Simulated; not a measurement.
```yaml
crystal:
  periodic: [false, false, false]
  atoms:
    - {symbol: F, position_ang: [1.786033, -1.350909, 1.344524]}
    - {symbol: C, position_ang: [0.847190, -0.814946, 0.676711]}
    - {symbol: C, position_ang: [-0.032009, -0.294887, 0.046275]}
    - {symbol: Te, position_ang: [-1.590089, 0.426445, -1.015342]}
    - {symbol: H, position_ang: [-0.961326, 1.960698, -1.093667]}
basis:
  gaussian: {orbitals: def2-SVP}
hamiltonian: {xc: {name: TPSS}}
scf: {lower_state_search: full}
```

```sh
$ dft run in.yaml --threads 2 --pin off --events-out ev --progress --plain --max-ram 4352MiB
```

Task: How does the program answer? (Best estimate.)

Result: Computed: The input was rejected before any iteration.
```
Error: YAML parse error: error: line 11 column 19: hamiltonian.xc: no functional is named "TPSS"; the names, which are not case-sensitive, are SVWN5, SPW92, PBE, PBE0, PBEsol, revPBE, revPBE0, RPBE, rPW86-PBE, HSE06, wPBEh, LC-wPBE, HISS, HF, BLYP, B3LYP, B3LYP5, BHLYP, CAM-B3LYP, r2SCAN, r2SCANh, r2SCAN0, r2SCAN50, B97, wB97, wB97X, wB97X-V, B97M-V, wB97M-V, B2PLYP, B2GP-PLYP, PBE0-DH, PBE-QIDH
 9 | basis:
10 |   gaussian: {orbitals: def2-SVP}
11 | hamiltonian: {xc: {name: TPSS}}
12 | scf: {lower_state_search: full}
```

HSE06 is defined as in plane-wave codes.
